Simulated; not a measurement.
Reactions of `C=[N][AlH][SiH3]`.

Isolated molecules relaxed with PBE0-D4/def2-TZVP; ΔE leaves out vibrations. CCSD(T)/CBS is the MP2 limit (def2-TZVPP, def2-QZVPP) plus CCSD(T) − MP2 in def2-TZVPP, frozen cores. This one scheme is used for every species. def2 core potentials past Kr. For Br, Ge, Sn outer-core shells are correlated without core-valence functions, which leaves a few kJ/mol of doubt a bond. Scalar relativity is left out up to krypton. One conformer a species, not always the lowest.

Q: Order these by ΔE at CCSD(T)/CBS, lowest first. (Best estimate.)
A. `C=[N][AlH][SiH3]` + `F[SiH](F)[GeH3]` → `[SiH3][AlH][GeH3]` + `C=N[SiH](F)F`
B. `C=[N][AlH][SiH3]` + `CCOC=O` → `C=[N][AlH][CH2]C` + `O=CO[SiH3]`
C. `C=[N][AlH][SiH3]` + `C#CS` → `C=[N][AlH][SH]` + `C#C[SiH3]`
D. `C=[N][AlH][SiH3]` + `FCO[SiH2]Br` → `C=[N][AlH][SiH2]Br` + `FCO[SiH3]`
E. `C=[N][AlH][SiH3]` + H₂ → `C=[N][AlH2]` + SiH₄
F. `C=[N][AlH][SiH3]` + `BCCl` → `[SiH3][AlH][Cl]` + `BCN=C`
G. `C=[N][AlH][SiH3]` + `COCC=N` → `CO[CH2][AlH][SiH3]` + `C=NC=N`
H. `C=[N][AlH][SiH3]` + `[CH3][Sn]([F])([F])[SH]` → `[CH3][Sn]([F])([F])[SiH3]` + `C=[N][AlH][SH]`

A: C (-1.93 eV), B (-1.29 eV), F (-1.02 eV), H (-0.74 eV), E (-0.11 eV), A (0.00 eV), D (+0.14 eV), G (+1.01 eV).

Largest T1 diagnostic: 0.016, for `O=CO[SiH3]`.

Wall times of runs on species here (2 to 14 atoms): PBE0-D4/def2-TZVPP single point (24 runs), 0.05 to 13 s each; PBE0-D4/def2-TZVP vibrational analysis (19 runs), 0.15 s to 7.1 min each. They ran on 2 to 4 threads of various AMD EPYC, Arm Neoverse and Intel Xeon processors (where recorded). Some hosts were shared with other jobs. The program was a development build.
